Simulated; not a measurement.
The same ligand exchange along the group B, Ga, In.

Isolated molecules relaxed with PBE0-D4/def2-TZVP; ΔE leaves out vibrations. CCSD(T)/CBS adds triple-zeta CCSD(T) − MP2 to the extrapolated MP2 energy (def2 sets, frozen cores). This one scheme is used for every species. DFT in def2-TZVPP. B3LYP here is the variant with VWN-RPA as its local correlation; programs differ in this. def2 core potentials past Kr. For Ga, In outer-core shells are correlated without core-valence functions, which leaves a few kJ/mol of doubt a bond. Scalar relativity is left out up to krypton. Each species was taken in one conformer, which may not be the lowest.

```csv
reaction,B3LYP-D4 (kJ/mol),CCSD/CBS(def2) (kJ/mol)
`OBCO` + H₂S → `OBS` + CH₃OH,-66,-64
`O[CH2][GaH][OH]` + H₂S → `[OH][GaH][SH]` + CH₃OH,-121,-123
`O[CH2][InH][OH]` + H₂S → `[OH][InH][SH]` + CH₃OH,-116,-121
```

(1) Give the CCSD(T)/CBS values in the same order. (Best estimate.)

Largest T1 diagnostic: 0.016, for `[OH][InH][SH]`.

Answers

(1) The calculation gave: -66, -121, -118 kJ/mol.

Wall-clock times of runs on species here: PBE0-D4/def2-TZVP vibrational analysis (7 runs), 2.9 s to 1.7 min each. They ran on 2 to 4 threads of Arm Neoverse V1 or Arm Neoverse V2 (where recorded). Some shared hosts; development build.
